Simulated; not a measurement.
**Molecular dynamics of F2GeH6OSi**

Input file:

```yaml
crystal:
  periodic: [false, false, false]
  atoms:
    - { symbol: Ge, position_ang: [-0.139207, 0.115825, -0.070669] }
    - { symbol: H, position_ang: [-0.356941, 0.834755, 1.603461] }
    - { symbol: H, position_ang: [1.23501, -0.538305, 0.181849] }
    - { symbol: F, position_ang: [-0.150405, 1.74212, -0.718555] }
    - { symbol: F, position_ang: [-0.708827, -0.696386, -1.546471] }
    - { symbol: O, position_ang: [-1.717405, -0.601125, 0.834602] }
    - { symbol: Si, position_ang: [-3.173656, -1.243515, 0.161704] }
    - { symbol: H, position_ang: [-2.864578, -2.574282, -0.447262] }
    - { symbol: H, position_ang: [-4.110601, -1.391934, 1.323421] }
    - { symbol: H, position_ang: [-3.738454, -0.292155, -0.847208] }
    - { symbol: H, position_ang: [-1.250435, 0.212203, 1.563828] }
basis:
  gaussian: { orbitals: def2-SVP }
hamiltonian:
  xc: pbe
  dispersion: d4
md:
  timestep: 0.5
  n_steps: 200
  ensemble: nve
  temperature: 300.0
  initial_velocities: maxwell_boltzmann
  seed: 2560
```

Command:

```bash
$ dft run input.yaml --threads 4 --pin off --max-ram 5120MiB --backend cpu --events-out ev --progress --plain --runs-dir out
```

It starts at the highest image of a converged band. Of that band: The profile has 2 maxima (images 2, 4) with wells between them (image 3): this band takes more than one step, which may be the mechanism or a detour left from its start path. Neighbouring images differ by up to 1.3 eV, so the band resolves the path poorly. A vibrational analysis at the climbing image gives one clearly imaginary mode, 1217i cm⁻¹: a first-order saddle point.

Output, in part (step lines, the closing report, with atoms numbered from 0):

```
md step     0: t =     0.00 fs  T =   300.0 K  F+E_penalty+E_count = -71939.82963469 eV  E_kin = 0.349002 eV  conserved = -71939.48063269 eV  (28 SCF iters)
[... lines left out ...]
Total energy: -71940.93845497 eV, -2643.7807249007 hartree
Atom 0 at    -0.301587    -0.058893    -0.211029 Å, force     2.924378     0.598840    -0.001928 eV/Å
Atom 1 at     2.834133     5.995734     6.372833 Å, force     0.195648     0.205736    -0.413730 eV/Å
Atom 2 at     0.921710    -0.640522     0.602128 Å, force    -0.399055     0.499839    -0.335827 eV/Å
Atom 3 at    -0.374292     1.678676    -0.360973 Å, force     0.334409    -0.063483    -0.209364 eV/Å
Atom 4 at    -0.185166    -0.752455    -1.790075 Å, force    -0.219561    -0.074781    -0.542257 eV/Å
Atom 5 at    -1.736161    -0.400554     0.584413 Å, force    -2.552768    -0.813473     0.656373 eV/Å
Atom 6 at    -3.181443    -1.200552     0.188257 Å, force    -0.245441    -0.030416     1.071281 eV/Å
Atom 7 at    -2.944546    -2.245040    -0.867009 Å, force    -0.098837     0.201365    -0.111297 eV/Å
Atom 8 at    -3.536264    -1.839008     1.500584 Å, force    -0.065076    -0.278062    -0.098580 eV/Å
Atom 9 at    -4.336151    -0.246107    -0.028466 Å, force     0.321972    -0.039750    -0.428364 eV/Å
Atom 10 at     2.539809     5.686303     6.994452 Å, force    -0.195669    -0.205816     0.413692 eV/Å
Dipole moment:    -0.056465    -0.306397     0.140299 e Å
```

The steps, from the saved trajectory:

```csv
time (fs),T (K),potential energy less start (eV),conserved less start (meV/atom)
0,300,0.000,0.00
3,230,0.083,0.05
6,208,0.107,0.05
9,297,0.004,0.05
12,514,-0.248,0.06
15,823,-0.609,0.03
18,1059,-0.883,-0.01
21,1204,-1.052,-0.02
24,1285,-1.146,0.03
27,1290,-1.151,0.06
30,1301,-1.165,-0.05
33,1231,-1.083,-0.04
36,1159,-0.999,0.05
39,1164,-1.004,0.07
42,1181,-1.024,0.03
45,1245,-1.100,-0.05
48,1265,-1.122,-0.01
51,1270,-1.128,0.07
54,1304,-1.168,0.00
57,1227,-1.079,-0.03
60,1104,-0.935,0.00
63,994,-0.806,0.06
66,943,-0.747,0.08
69,1012,-0.829,-0.03
72,1066,-0.892,-0.05
75,1095,-0.925,0.03
78,1103,-0.934,0.07
81,1083,-0.911,0.04
84,1099,-0.930,-0.05
87,1078,-0.905,-0.01
90,1104,-0.934,0.08
93,1235,-1.087,0.01
96,1287,-1.148,-0.03
99,1266,-1.124,-0.03
```

The run went to its last step. The conserved energy stayed within 0.087 meV per atom of its start (net change -0.047 meV per atom), so the integration is sound. The kinetic energy rose, since the run started high on the potential surface and went downhill. It ends in pieces (F2GeH4OSi + H2), so much of that is their flight and rotation, not heat. A run of 0.1 ps of so small a system gives no equilibrium averages. The orbitals stay closed-shell, which can raise the energy where a bond breaks towards radicals; this wasn't checked here.

Between its relaxed ends the band would form Ge1–O6, H2–H11 and break Ge1–H2, O6–H11. These pairs go: Ge1–O6 1.96 → 1.68 Å, H2–H11 1.09 → 0.75 Å, Ge1–H2 1.84 → 9.48 Å, O6–H11 1.19 → 9.82 Å. In the last frame they stand as after the step (other bonds may differ from the relaxed reactants and products). It ends as F2GeH4OSi + H2. Pairs count as bonded within 1.25 times the sum of covalent radii (0.12 Å more for H–H).

Last frame:

```xyz
11
Properties=species:S:1:pos:R:3
Ge -0.302 -0.059 -0.211
H 2.834 5.996 6.373
H 0.922 -0.640 0.602
F -0.374 1.679 -0.361
F -0.185 -0.752 -1.790
O -1.736 -0.401 0.584
Si -3.181 -1.201 0.188
H -2.945 -2.245 -0.867
H -3.536 -1.839 1.501
H -4.336 -0.246 -0.029
H 2.540 5.686 6.995
```

The run took 3.8 min on 4 threads of Arm Neoverse V2 (shared host), peak memory 0.18 GiB.
